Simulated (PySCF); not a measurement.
**Steps of a relaxation of NoF2**

NoF2 (singlet). PySCF 2.14.0, RKS PBE0, No Stuttgart RSC 1997 with ECP60, F def2-SVP; non-relativistic Hamiltonian with scalar-relativistic core potentials where named; density fitting; no spin-orbit coupling. Origin of the start: template. Columns: position (Å) and force (eV/Å). Energies are counted from the last step; some of the 6 steps are shown. Forces carry noise of the integration grid, about 0.01 to 0.03 eV/Å.

Run from Python with OMP_NUM_THREADS=2. Where DIIS fails, smearing, a level shift and second-order steps follow.
It took 29 s on 2 threads of Arm Neoverse V2, on a shared host, from the converged density of the start.

```xyz
3
step 0  E = 0.359 eV
No    0.0000    0.0000   -0.1149     0.00    0.00    1.17
F     2.0080    0.0000    0.7837    -1.67    0.00   -0.58
F    -2.0080    0.0000    0.7837     1.67    0.00   -0.58
```

```xyz
3
step 2  E = 0.014 eV
No    0.0000    0.0000   -0.2136     0.00    0.00   -0.20
F     1.7706    0.0000    0.8330    -0.06    0.00    0.10
F    -1.7706    0.0000    0.8330     0.06    0.00    0.10
```

```xyz
3
step 3  E = 0.002 eV
No    0.0000    0.0000   -0.2852     0.00    0.00    0.22
F     1.7066    0.0000    0.8688    -0.14    0.00   -0.11
F    -1.7066    0.0000    0.8688     0.14    0.00   -0.11
```

Problem. Where does the relaxation end?

Solution. It converges at step 5 in C2v:
```xyz
3
step 5  E = 0
No    0.0000    0.0000   -0.2802
F     1.6998    0.0000    0.8663
F    -1.6998    0.0000    0.8663
```

Problem. How did the contacts change?

Solution. 
| contact | start (Å) | end (Å) |
| --- | --- | --- |
| No1–F2 (F) | 2.200 | 2.050 |
| No1–F3 (F) | 2.200 | 2.050 |


No other spin state of this charge was computed.
